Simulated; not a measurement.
Values are calculated unless marked as measured or tabulated.
Neutral hassium, 108 electrons, occupied as [Rn] 5f14 6d6.5 7s1.5 (fractional occupations, a model configuration).

Level of theory: scalar-relativistic Kohn-Sham, PBEsol, spin-unpolarised, spherical densities, point nucleus (a radial shooting solver on a logarithmic mesh with Libxc functionals).

Energy parts (hartree):
total: -42615.2752
kinetic: 55451.2553
electron-nucleus: -112782.2237
Hartree: 15343.9954
exchange-correlation: -628.3023

Orbitals (lengths in bohr, moments of r in powers of bohr; <r^-3> diverges for s and p1/2):
orbital  occ.  eigenvalue (hartree)      <r>  <r^-3>
1s          2             -6435.016  0.01044       -
2s          2             -1286.897  0.04388       -
2p          6             -985.5592  0.04359   97650
3s          2             -340.9629   0.1143       -
3p          6             -260.2683   0.1232   25300
3d         10             -208.6160   0.1133    2336
4s          2             -95.12147   0.2442       -
4p          6             -69.03305   0.2721    7219
4d         10             -49.36214   0.2809   625.2
4f         14             -30.53189   0.2680   146.3
5s          2             -23.57535   0.4859       -
5p          6             -15.00787   0.5601    2000
5d         10              -7.98508   0.6369   150.1
6s          2              -3.85803    1.021       -
6p          6              -1.71008    1.296   353.7
5f         14              -1.54923   0.8021   23.37
7s        1.5              -0.27925    2.783       -
6d        6.5              -0.17556    2.116   11.80

The highest occupied level is 6d at -4.777 eV. The density falls to 0.001 e/bohr^3 at r = 4.61 bohr.

The calculation behind this took 0.28 s of wall time on one thread (processor not recorded).
